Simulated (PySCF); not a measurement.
Structure problem from calculated spectra and properties.

Elements present: C, H and O. Monoisotopic mass: 106.0630 u.

| Item | Value |
| --- | --- |
| Couplings | largest of the computed one-bond spin–spin couplings (means over like bonds): 13C–1H +185.7, 13C–1H +147.7 (×9), 17O–13C +25.8 (×3), 17O–13C +22.3 (×3) Hz [B3LYP/pcJ-1, spin–dipole term left out] |
| 1H NMR | chemical shifts (computed TMS as zero) by class: 5.12 (1 H), 3.50 (9 H) ppm [GIAO PBE0/pcSseg-1] |
| Dipole | 1.31 D [PBE0/pcSseg-1] |
| 13C NMR | chemical shifts (computed TMS as zero) by class: 120.3 (1 C), 53.3 (3 C) ppm [GIAO PBE0/pcSseg-1] |
| NMR, other nuclei | isotropic shieldings of nuclei other than C and H, by class: 268 (3 O) ppm [GIAO PBE0/pcSseg-1] |
| Rotational structure | rotational constants A, B, C: 3.087, 2.466, 1.569 GHz [GFN2-xTB] |

The electronic properties come from PySCF, for the isolated species, density fitting. Levels stand in brackets. The structure is a single GFN2-xTB conformer in the gas phase; no vibrational or solvent corrections. Each NMR value is the plain mean over a class of atoms that symmetry, rotation or inversion makes alike.

Problem. Which formula fits the mass and the elements?

Solution. C4H10O3 (calculated 106.0630). No other formula that holds each of these elements comes within 0.0003 u with a fitting electron parity and a possible valence count.

Problem. Give a SMILES that accounts for the data.

Solution. Numbering: `[CH3:1][O:2][CH:3]([O:4][CH3:5])[O:6][CH3:7]`. Its formula, C4H10O3, gives 0 degrees of unsaturation, so no ring and no π bond. 4 carbons fall into 2 classes; from least to most shielded: sp3 carbon bearing three or more oxygens [C3] (120.3 ppm), methoxy carbon [C1/C5/C7] (53.3 ppm, 3 C, up to 7.4 ppm apart in this geometry). Hydrogen classes from least to most shielded: 1 H on an sp3 carbon bearing three or more oxygens, C3 (5.12 ppm), 9 H on 3 methoxy carbons, C1/C5/C7 (3.50 ppm, a mean of values up to 0.6 ppm apart in this geometry). The other shieldings belong to: 268 ppm, ether oxygen [O2/O4/O6]. The couplings run between: +185.7 Hz, sp3 carbon bearing three or more oxygens [C3] and its hydrogen; +147.7 Hz, methoxy carbon [C1] and its hydrogen (with 8 like pairs); +25.8 Hz, ether oxygen [O2] and sp3 carbon bearing three or more oxygens [C3] (with 2 like pairs); +22.3 Hz, ether oxygen [O2] and methoxy carbon [C1] (with 2 like pairs). The optimised geometry has point group C1 and is an asymmetric top. Structure: trimethoxymethane (`COC(OC)OC`). Computed isomers that give other values at the same levels: `COC(CO)OC` (13C chemical shifts (computed TMS as zero) by class: 109.6 (1 C), 66.3 (1 C), 56.4 (2 C) ppm). The assignments are read from this structure; whether some other isomer fits the data as well wasn't checked.

Conformer computed: `[CH3:1][O:2][CH:3]([O:4][CH3:5])[O:6][CH3:7]`: C1–O2–C3–O4 -67°, O2–C3–O4–C5 -65°, O2–C3–O6–C7 -65°.

Wall-clock times with 17 atoms in the input: PBE0/pcSseg-1 NMR shielding (2 runs), 17 to 53 s each; B3LYP/pcJ-1 indirect spin-spin coupling, 62 s. They ran on one thread of Intel Xeon Platinum 8259CL (where recorded). Each time covers all that its run computed. Some hosts were shared with other jobs, which can slow a run.
